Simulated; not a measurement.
Effect of the nuclear size on neutral roentgenium, [Rn] 5f14 6d10 7s1. Method: Dirac Kohn-Sham, relativistic LDA (MacDonald-Vosko exchange, VWN5 correlation), spin-unpolarised, spherical densities, finite nucleus; Fermi nuclear charge, rms radius 6.05 fm; computed with a radial shooting solver on a logarithmic mesh with Libxc functionals. The rms radius is varied about that value; shifts are against it.

rms radius (fm)  total energy shift (eV)  density at nucleus (e/bohr^3)  1s1/2 shift (meV)  2s1/2 shift (meV)  6s1/2 shift (meV)  6p1/2 shift (meV)  7s1/2 shift (meV)  6d5/2 shift (meV)  7p1/2 (empty) shift (meV)
5.1625                              -658                      3.608e+07            -234000             -49200               -245              -33.8              -25.5               4.69                     -0.871
5.6104                              -328                      3.347e+07            -117000             -24500               -122              -16.9              -12.7               2.34                     -0.436
6.0522                                 0                      3.125e+07              0.000              0.000              0.000              0.000              0.000              0.000                      0.000
6.4456                               294                      2.952e+07             105000              22000                109               15.2               11.4              -2.10                      0.394
7.426                               1040                      2.596e+07             369000              77200                384               53.8               39.9              -7.39                       1.40

Slopes of the eigenvalues against <r^2> in GHz/fm^2, as finite differences over the two radii next to the reference (eigenvalue slopes, not the field-shift constants of lines): 1s1/2 5320000, 2s1/2 1120000, 6s1/2 5560, 6p1/2 772, 7s1/2 578, 6d5/2 -107, 7p1/2 (empty) 19.9.

Time and hardware: 5 timed runs behind this needed 0.26 s of wall time each, on one thread (processor not recorded).
